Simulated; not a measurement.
Gas-phase electronic energies from the program, PBE0-D4/def2-TZVP geometries. CBS: MP2 limit from def2 TZ/QZ plus the TZ coupled-cluster correction, frozen cores. This one scheme is used for every species. Each species was taken in one conformer, which may not be the lowest.

Reaction (substitution at a C–Si bond): `C[Si]SC` + `CCCCN` → `CCCCNC` + `CS[SiH]`

`C[Si]SC`:

Cartesian coordinates in Å:
```
C 1.288 -0.168 -1.869
Si 0.163 0.856 -0.726
S -0.195 -0.664 0.690
C -1.289 0.133 1.895
H 1.511 -1.187 -1.547
H 2.230 0.375 -2.005
H 0.819 -0.206 -2.859
H -0.813 0.112 2.875
H -2.229 -0.417 1.941
H -1.483 1.166 1.605
```

`CCCCN`:

Cartesian coordinates in Å:
```
C 1.180 -0.589 -1.385
C -0.129 -0.993 -0.729
C -0.967 0.187 -0.253
C -0.304 1.052 0.807
N 0.048 0.264 1.979
H 1.851 -0.103 -0.673
H 1.012 0.105 -2.215
H 1.706 -1.460 -1.783
H 0.081 -1.646 0.123
H -0.725 -1.579 -1.436
H -1.920 -0.185 0.143
H -1.224 0.826 -1.106
H 0.619 1.482 0.406
H -0.969 1.901 1.030
H 0.531 0.831 2.664
H -0.788 -0.092 2.428
```

`CCCCNC`:

Cartesian coordinates in Å:
```
C 1.605 -1.661 0.101
C 1.170 -0.660 1.158
C -0.340 -0.469 1.238
C -0.984 0.038 -0.040
N -0.415 1.298 -0.467
C -1.030 1.822 -1.664
H 2.684 -1.828 0.138
H 1.365 -1.308 -0.905
H 1.114 -2.629 0.243
H 1.643 0.305 0.955
H 1.531 -0.986 2.139
H -0.572 0.229 2.053
H -0.818 -1.418 1.509
H -0.832 -0.687 -0.848
H -2.078 0.100 0.108
H -0.491 1.973 0.284
H -0.821 1.153 -2.504
H -2.126 1.930 -1.594
H -0.605 2.798 -1.906
```

`CS[SiH]`:

```xyz
7

C     0.303    1.020   -0.303
S    -0.220   -0.672   -0.687
Si   -0.450   -1.567    1.192
H    -0.422    1.717   -0.721
H     0.371    1.165    0.776
H     1.276    1.201   -0.759
H    -0.859   -2.864    0.502
```

| level | ΔE (kJ/mol) |
| --- | --- |
| SCS-MP2/def2-TZVPP | 62.1 |
| MP2/def2-QZVPP | 69.5 |

(1) What does CCSD(T)/CBS give? (An estimate is asked.)

Largest T1 diagnostic among the species: 0.016.

Results:

(1) Computed: +65.8 kJ/mol. The listed levels differ from it by -3.7, 3.7 kJ/mol.

In def2-TZVPP, CCSD(T) changes the Hartree–Fock value by +5.0 kJ/mol (the triples alone add +0.7 kJ/mol) and MP2 changes it by +10.4 kJ/mol.

CCSD(T)/CBS has its own doubt, a few kJ/mol and more with outer-core shells, so smaller differences from it don't rank the levels.

Wall-clock times of runs on species here (7 to 19 atoms): PBE0-D4/def2-TZVPP single point (4 runs), 1.6 to 3.9 s each on 2 to 4 threads, plus one NVIDIA H100 GPU for one of the runs; CCSD(T)/def2-TZVPP single point (4 runs), 7.5 s to 2.9 min each on 2 to 4 threads, plus one NVIDIA H100 GPU for 2 of the runs; PBE0-D4/def2-TZVP relaxation (4 runs), 10 to 87 s each on 2 to 4 threads, plus one NVIDIA H100 GPU for 2 of the runs; PBE0-D4/def2-TZVP vibrational analysis, 34 s on 4 threads. They ran on various AMD EPYC, Arm Neoverse and Intel Xeon processors. The hosts and some GPUs were shared, and the program was a development build.
